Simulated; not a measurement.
An input meant for CrS₂F₂ (charge 0, singlet; with a point charge).

```yaml
crystal:
  periodic: [false, false, false]
  atoms:
    - {symbol: Cr, position_ang: [-0.063874, 0.000254, -0.044670]}
    - {symbol: S, position_ang: [-0.039485, -0.018069, 1.937375]}
    - {symbol: S, position_ang: [1.806674, 0.010919, -0.700695]}
    - {symbol: F, position_ang: [-0.855052, 1.394663, -0.583101]}
    - {symbol: F, position_ang: [-0.848263, -1.387768, -0.608919]}
basis:
  gaussian: {orbitals: 6-31G, fitting: {mean_field: cc-pVTZ-jkfit}, point_charges: [{charge: -1.00, position_ang: [4.792, 0.208, -0.064]}]}
hamiltonian: {xc: {name: PBE1PBE}}
```

```sh
$ dft run in.yaml --threads 4 --pin off --events-out ev --progress --plain --max-ram 3916MiB
```

Output, abridged:

```
Error: YAML parse error: error: line 11 column 19: hamiltonian.xc: no functional is named "PBE1PBE"; the names, which are not case-sensitive, are SVWN5, SPW92, PBE, PBE0, PBEsol, revPBE, revPBE0, RPBE, rPW86-PBE, HSE06, wPBEh, LC-wPBE, HISS, HF, BLYP, B3LYP, B3LYP5, BHLYP, CAM-B3LYP, r2SCAN, r2SCANh, r2SCAN0, r2SCAN50, B97, wB97, wB97X, wB97X-V, B97M-V, wB97M-V, B2PLYP, B2GP-PLYP, PBE0-DH, PBE-QIDH
 9 | basis:
10 |   gaussian: {orbitals: 6-31G, fitting: {mean_field: cc-pVTZ-jkfit}, point_charges: …
11 | hamiltonian: {xc: {name: PBE1PBE}}
```

In this input the method's name isn't one that the program takes here. The program refused the input.

The run behind this (5 atoms in its input) lasted 0.05 s of wall time on 4 threads of Arm Neoverse V1. The host was shared with other jobs. The program was a development build.
